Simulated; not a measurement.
All-electron atom: Es31+ in [Xe] 4f14.

All-electron calculation, scalar-relativistic Kohn-Sham, PBE, spin-unpolarised, spherical densities, point nucleus. Program: a radial shooting solver on a logarithmic mesh with Libxc functionals.

Energy parts (eV):
| part | energy |
|---|---|
| total | -909387.82 |
| kinetic | 1113510.92 |
| electron-nucleus | -2278320.12 |
| Hartree | 269114.52 |
| exchange-correlation | -13693.14 |

Orbitals (lengths in bohr, moments of r in powers of bohr; r(max) is where P^2 peaks):
| orbital | occ. | eigenvalue (eV) | r(max) |
|---|---|---|---|
| 1s | 2 | -140297.9 | 0.007034 |
| 2s | 2 | -27740.61 | 0.04287 |
| 2p | 6 | -22522.33 | 0.03756 |
| 3s | 2 | -7831.320 | 0.1220 |
| 3p | 6 | -6407.716 | 0.1268 |
| 3d | 10 | -5325.333 | 0.1040 |
| 4s | 2 | -2715.060 | 0.2700 |
| 4p | 6 | -2248.052 | 0.2921 |
| 4d | 10 | -1832.995 | 0.2938 |
| 4f | 14 | -1414.027 | 0.2501 |
| 5s | 2 | -1235.285 | 0.5362 |
| 5p | 6 | -1067.706 | 0.5896 |

The highest occupied level is 5p at -1067.7 eV. For comparison, the ionisation energy in NIST's Atomic Spectra Database is 1060 eV (theoretical). In exact Kohn-Sham theory the highest level is minus the ionisation energy, but local and semilocal functionals leave it too shallow, through self-interaction and a potential that decays too fast; potentials with the right tail come closer. The density falls to 0.001 e/bohr^3 at r = 1.37 bohr.

Beside tabulated values, note that scalar-relativistic runs lack spin-orbit coupling.

Run time: the run behind this took 0.14 s (wall time) on one thread (processor not recorded).
